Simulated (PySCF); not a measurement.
## 29Si chemical shifts

- structure optimised with PBE0-D3(BJ)/def2-SVP
- shielding tensors at PBE0/pcSseg-1 (GIAO)
- code: PySCF 2.14.0 with density-fitted response routines
- in vacuum, no relativistic terms, one conformer, equivalent nuclei averaged

Shieldings were converted by a linear fit to measured shifts: 29Si (scatter 9.7 ppm rms, 23.4 ppm with the 5 outliers that the fit left out vs TMS, solution or neat liquid). A few per cent of atoms miss by over 2 rms, more outside the fitted compound classes.

Question: Give the 29Si shifts of `OB(O)[SiH2][SiH2][SiH2][SiH3]`, `[SiH3]O[SiH]1CCCC1`, `OB(O)[Si@H]1CC[SiH2]O1`, `CC[Si@@H]1CC[SiH2]O1`, `C=CO[SiH2]B(C)C`, `FC(F)(F)[Se][SiH3]`, `[SiH3]O[C@H]1BCCC1`.

Answer: 
```json
{"compound": "[OH:1][B:2]([OH:3])[SiH2:4][SiH2:5][SiH2:6][SiH3:7]", "environment": "Si7: silicon bonded to Si, 3 H", "δ (ppm)": "-98.6"}
{"compound": "[OH:1][B:2]([OH:3])[SiH2:4][SiH2:5][SiH2:6][SiH3:7]", "environment": "Si5: silicon bonded to 2 Si, 2 H", "δ (ppm)": "-106.5"}
{"compound": "[OH:1][B:2]([OH:3])[SiH2:4][SiH2:5][SiH2:6][SiH3:7]", "environment": "Si6: silicon bonded to 2 Si, 2 H", "δ (ppm)": "-109.1"}
{"compound": "[OH:1][B:2]([OH:3])[SiH2:4][SiH2:5][SiH2:6][SiH3:7]", "environment": "Si4: silicon bonded to B, Si, 2 H", "δ (ppm)": "-110.0"}
{"compound": "[SiH3:1][O:2][SiH:3]1[CH2:4][CH2:5][CH2:6][CH2:7]1", "environment": "Si3: silicon bonded to 2 C, O, H, in a 5-membered ring", "δ (ppm)": "5.2"}
{"compound": "[SiH3:1][O:2][SiH:3]1[CH2:4][CH2:5][CH2:6][CH2:7]1", "environment": "Si1: silicon bonded to O, 3 H", "δ (ppm)": "-46.4"}
{"compound": "[OH:1][B:2]([OH:3])[Si@H:4]1[CH2:5][CH2:6][SiH2:7][O:8]1", "environment": "Si4: silicon bonded to C, B, O, H, in a 5-membered ring", "δ (ppm)": "-6.0"}
{"compound": "[OH:1][B:2]([OH:3])[Si@H:4]1[CH2:5][CH2:6][SiH2:7][O:8]1", "environment": "Si7: silicon bonded to C, O, 2 H, in a 5-membered ring", "δ (ppm)": "-11.5"}
{"compound": "[CH3:1][CH2:2][Si@@H:3]1[CH2:4][CH2:5][SiH2:6][O:7]1", "environment": "Si3: silicon bonded to 2 C, O, H, in a 5-membered ring", "δ (ppm)": "5.4"}
{"compound": "[CH3:1][CH2:2][Si@@H:3]1[CH2:4][CH2:5][SiH2:6][O:7]1", "environment": "Si6: silicon bonded to C, O, 2 H, in a 5-membered ring", "δ (ppm)": "-13.5"}
{"compound": "C=CO[SiH2]B(C)C", "environment": "silicon bonded to B, O, 2 H", "δ (ppm)": "-36.3"}
{"compound": "FC(F)(F)[Se][SiH3]", "environment": "silicon bonded to Se, 3 H", "δ (ppm)": "-58.5"}
{"compound": "[SiH3]O[C@H]1BCCC1", "environment": "silicon bonded to O, 3 H", "δ (ppm)": "-38.6"}
```

Relativistic effects, spin–orbit coupling among them, are left out; they matter for the fourth-row atoms present and their neighbours.

Timing: 7 timed runs behind this (PBE0/pcSseg-1 NMR shielding; inputs of 9 to 19 atoms) needed 15 to 46 s of wall time each (median 27 s), on one thread of various Arm Neoverse processors. The hosts were shared, so the times are rough.
